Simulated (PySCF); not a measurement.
**SMILES Nc1cc(Br)c(S)s1, C$_{4}$H$_{4}$BrNS$_{2}$**

Molfile (atoms numbered from 1):
```
C4H4BrNS2
     RDKit          3D

 12 12  0  0  0  0  0  0  0  0999 V2000
    2.3856   -0.5112   -0.1553 N   0  0  0  0  0  0  0  0  0  0  0  0
    1.0542   -0.1902   -0.0542 C   0  0  0  0  0  0  0  0  0  0  0  0
    0.4676    1.0354   -0.1358 C   0  0  0  0  0  0  0  0  0  0  0  0
   -0.9467    0.9639   -0.0826 C   0  0  0  0  0  0  0  0  0  0  0  0
   -2.0535    2.4928   -0.1658 Br  0  0  0  0  0  0  0  0  0  0  0  0
   -1.4398   -0.2979    0.0400 C   0  0  0  0  0  0  0  0  0  0  0  0
   -3.1302   -0.7654    0.1326 S   0  0  0  0  0  0  0  0  0  0  0  0
   -0.1375   -1.4591    0.0923 S   0  0  0  0  0  0  0  0  0  0  0  0
    3.0251    0.2411    0.0497 H   0  0  0  0  0  0  0  0  0  0  0  0
    2.6580   -1.4020    0.2296 H   0  0  0  0  0  0  0  0  0  0  0  0
    1.0040    1.9603   -0.2343 H   0  0  0  0  0  0  0  0  0  0  0  0
   -2.8857   -2.0683    0.2577 H   0  0  0  0  0  0  0  0  0  0  0  0
  1  2  1  0
  2  3  2  0
  3  4  1  0
  4  5  1  0
  4  6  2  0
  6  7  1  0
  6  8  1  0
  8  2  1  0
  1  9  1  0
  1 10  1  0
  3 11  1  0
  7 12  1  0
M  END
```

Method: TDDFT wB97X-D/aug-cc-pVDZ excited states, vertical, gas phase in PySCF 2.14.0. Geometry: GFN2-xTB.

The calculation is non-relativistic, which matters for the atoms heavier than Zn.

Problem. How strongly do the lowest singlets absorb one photon, and two photons of half the energy?

Solution. δ for parallel linear polarisation; σ at the peak of a Lorentzian of half width 0.1 eV, single beam; Ω is circular over linear.
```tsv
state	E (eV)	f	photon λ (nm)	δ (au)	σ (GM)	Ω	main
S1	3.94	0.002	629	2.21	0.01	1.14	HOMO→LUMO+1 0.53, HOMO→LUMO 0.24
S2	4.51	0.023	550	2.34	0.02	0.54	HOMO→LUMO+4 0.65, HOMO→LUMO+2 0.09
S3	4.58	0.170	541	13.6	0.10	0.87	HOMO→LUMO+3 0.38, HOMO→LUMO+2 0.36
S4	4.79	0.011	517	90.4	0.76	1.41	HOMO→LUMO 0.47, HOMO→LUMO+1 0.28
S5	5.38	0.013	461	111	1.17	1.47	HOMO→LUMO+2 0.25, HOMO→LUMO+3 0.24
```

Among these, the strongest one-photon state is S3, the strongest two-photon state S5, with a dipole change of 4.7 D (relaxed, norm of the difference vector).

Time and hardware: the PySCF run behind this (12 atoms in its input) took 2.1 min of wall time on one thread of Arm Neoverse N1. The host was shared with other jobs, which can slow a run.
